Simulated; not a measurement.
**Ligand exchange: C3H5N + Si3H8O2 → C3H5NO + Si3H8O**

Species: C3H5N (propanenitrile) `CCC#N`, singlet; Si3H8O2 `O[SiH]([SiH3])O[SiH3]`, singlet; C3H5NO (3-hydroxypropionitrile) `N#CCCO`, singlet; Si3H8O `[SiH3]O[SiH2][SiH3]`, singlet. The partners trade H for OH: C–H and Si–OH bonds give way to C–OH and Si–H.

Shapes, held fixed at every level: PBE0-D4/def2-TZVP. Flexible molecules stand in one conformer, not always the lowest. Programs: an electronic-structure code. Electronic energies: no zero-point or thermal term.

```csv
level,kind,ΔE (kJ/mol),less CCSD(T)/CBS estimate,core time (sum over the molecules)
HF/def2-SVP,Hartree–Fock,+171.2,-25.7,–
r2SCAN0-D4/def2-TZVPP,global hybrid,+196.8,-0.1,58 s
wB97M-V/def2-TZVPP,range-separated hybrid,+194.2,-2.7,2 min
wB97X-V/def2-TZVPP,range-separated hybrid,+189.1,-7.8,83 s
B2PLYP/def2-TZVPP,double hybrid,+195.6,-1.3,70 s
MP2/def2-SVP,perturbation theory,+179.3,-17.6,–
CCSD(T)/CBS estimate,coupled cluster or CI,+196.9,0.0,11 min
```

The highest level, CCSD(T)/CBS estimate, gives ΔE = +196.9 kJ/mol; the levels span +171.2 to +196.9. The column of differences is taken from that level and isn't an error. No measured value is set beside it here. The CBS estimate extrapolates MP2 from def2-TZVPP and def2-QZVPP and adds CCSD(T) − MP2 in the triple-zeta set, cores frozen. Core time is wall time times threads, on shared x86 and Arm servers, and rough.

Timing: 23 of the runs behind this (inputs of 9 to 13 atoms) needed 1.6 s to 2.1 min of wall time each (median 5.5 s), on 2 to 4 threads of Arm Neoverse V1 (where recorded), plus one NVIDIA H100 GPU for one of the runs. Some hosts and some GPUs were shared, so the times are rough. The program was a development build.
